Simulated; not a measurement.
Reactions of `[BH2][AlH][O][SiH3]`.

Isolated molecules relaxed with PBE0-D4/def2-TZVP; ΔE leaves out vibrations. CCSD(T)/CBS adds triple-zeta CCSD(T) − MP2 to the extrapolated MP2 energy (def2 sets, frozen cores). This one scheme is used for every species. Double bonds are as drawn, so ΔE can hold a change between cis and trans. Functionals use def2-TZVPP. For Ga outer-core shells are correlated without core-valence functions, which leaves a few kJ/mol of doubt a bond. Scalar relativity is left out up to krypton. Each species was taken in one conformer, which may not be the lowest. Close contacts that the SMILES don't draw, and that count in the energies: H···Al 2.02 Å in `B[NH][Al]([F])[SH]`.

```tsv
reaction	MP2/CBS(def2) (kJ/mol)	ωB97M-V (kJ/mol)	PBE0-D4 (kJ/mol)	CCSD(T)/CBS(def2) (kJ/mol)
`[BH2][AlH][O][SiH3]` + `O[SiH2][SiH3]` → `[SiH3]O[SiH2][SiH3]` + `[BH2][AlH][OH]`	1	2	3	2
`[BH2][AlH][O][SiH3]` + `N=[C](O)[GaH2]` → `O/[C]([GaH2])=N/[SiH3]` + `[BH2][AlH][OH]`	42	44	37	44
`[BH2][AlH][O][SiH3]` + `C[NH][AlH][OH]` → `C[NH][AlH][O][SiH3]` + `[BH2][AlH][OH]`	-6	-6	-6	-6
`[BH2][AlH][O][SiH3]` + `CN[SiH2][SiH3]` → `BN(C)[SiH2][SiH3]` + `[AlH2][O][SiH3]`	-194	-189	-180	-185
`[BH2][AlH][O][SiH3]` + `[NH2][Al]([F])[SH]` → `B[NH][Al]([F])[SH]` + `[AlH2][O][SiH3]`	-162	-161	-156	-155
`[BH2][AlH][O][SiH3]` + H₂S → `BS` + `[AlH2][O][SiH3]`	-139	-135	-132	-130
`[BH2][AlH][O][SiH3]` + `C[SiH3]` → `C[SiH2][AlH][O][SiH3]` + BH₃	-28	-24	-31	-27
`[BH2][AlH][O][SiH3]` + `N=CF` → `F/C=N/[SiH3]` + `[BH2][AlH][OH]`	57	59	56	61
`[BH2][AlH][O][SiH3]` + `C=C(C)F` → `B/C=C(/C)F` + `[AlH2][O][SiH3]`	-76	-74	-70	-66
`[BH2][AlH][O][SiH3]` + `CCB(O)S` → `CCB(S)O[SiH3]` + `[BH2][AlH][OH]`	20	22	22	21
```

Largest T1 diagnostic: 0.015, for `O/[C]([GaH2])=N/[SiH3]`.

Wall times of runs on species here (3 to 15 atoms): PBE0-D4/def2-TZVPP single point (24 runs), 0.25 to 4.6 s each on 2 to 4 threads, plus one NVIDIA H100 GPU for one of the runs; PBE0-D4/def2-TZVP vibrational analysis (20 runs), 2.9 s to 4.5 min each on 2 to 4 threads. They ran on various AMD EPYC, Arm Neoverse and Intel Xeon processors (where recorded). Some hosts and some GPUs were shared, so the times are rough. The program was a development build.
